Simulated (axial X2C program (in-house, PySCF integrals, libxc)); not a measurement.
## Spin–orbit effects down a group: molecules with Cl, CCSD(T)

Calculated with an in-house relativistic program for diatomic molecules, spin-free (one-electron X2C) or two-component (2c: spin–orbit coupling with atomic mean-field Coulomb and Gaunt terms, which also bring small scalar terms), in Dyall basis sets with cores contracted in-house; open shells are unrestricted.

Basis sets: At dyall-cv3z, Br dyall-cv3z, Cl dyall-av3z, I dyall-cv3z, Ts dyall-cv3z. Frozen shells (counts by l): BrCl Br 3s2p1d, Cl 2s1p, 14 electrons correlated; ICl I 4s3p2d, Cl 2s1p, 14 electrons correlated; AtCl At 5s4p3d1f, Cl 2s1p, 14 electrons correlated; TsCl Ts 6s5p3d2f, Cl 2s1p, 24 electrons correlated. Coupled cluster in natural virtuals with an MP2 remainder. Where the outer core of a metal is frozen, bonds come out longer and ionisation energies lower. Frozen cores can differ along the series, which adds to the trend.

```json
{"molecule": "BrCl", "spin-free state": "M_S = 0, Λ = 0", "Re (Å)": "2.162", "ωe (cm⁻¹)": "432.7", "De (eV)": "2.21", "2c state": "Ω = 0", "Re 2c (Å)": "2.164", "ωe 2c (cm⁻¹)": "430.2", "De 2c (eV)": "2.04"}
{"molecule": "ICl", "spin-free state": "M_S = 0, Λ = 0", "Re (Å)": "2.343", "ωe (cm⁻¹)": "383.2", "De (eV)": "2.24", "2c state": "Ω = 0", "Re 2c (Å)": "2.353", "ωe 2c (cm⁻¹)": "373.0", "De 2c (eV)": "1.98"}
{"molecule": "AtCl", "spin-free state": "M_S = 0, Λ = 0", "Re (Å)": "2.436", "ωe (cm⁻¹)": "353.3", "De (eV)": "2.17", "2c state": "Ω = 0", "Re 2c (Å)": "2.500", "ωe 2c (cm⁻¹)": "311.9", "De 2c (eV)": "1.82"}
{"molecule": "TsCl", "spin-free state": "M_S = 0, Λ = 0", "Re (Å)": "2.529", "ωe (cm⁻¹)": "338.1", "De (eV)": "n/a", "2c state": "Ω = 0", "Re 2c (Å)": "2.675", "ωe 2c (cm⁻¹)": "283.1", "De 2c (eV)": "n/a"}
```

**Question.** Work out the shifts from the spin-free to the two-component result.

**Answer.** 

| molecule | 2c state | ΔRe (Å) | Δωe (cm⁻¹) | ΔDe (eV) |
| --- | --- | --- | --- | --- |
| BrCl | Ω = 0 | 0.002 | -2.5 | -0.17 |
| ICl | Ω = 0 | 0.010 | -10.2 | -0.26 |
| AtCl | Ω = 0 | 0.064 | -41.4 | -0.35 |
| TsCl | Ω = 0 | 0.146 | -55.0 | n/a |

Shifts of one unit in the last digit are rounding.

Each entry is the lowest single determinant of a limited PBE0 search at one distance. De goes to single-determinant-based atoms at the same level (for ions the charge split of lowest energy) and is withheld (n/a) where an atom does not fit its ground term or J level. Main or longest-lived isotopes.

Timing: 8 timed runs behind this (inputs of 2 atoms) took 32 s to 4.9 min of wall time each (median 48 s), on one thread of various Arm Neoverse and Intel Xeon processors. The hosts were shared with other jobs, which can slow a run.
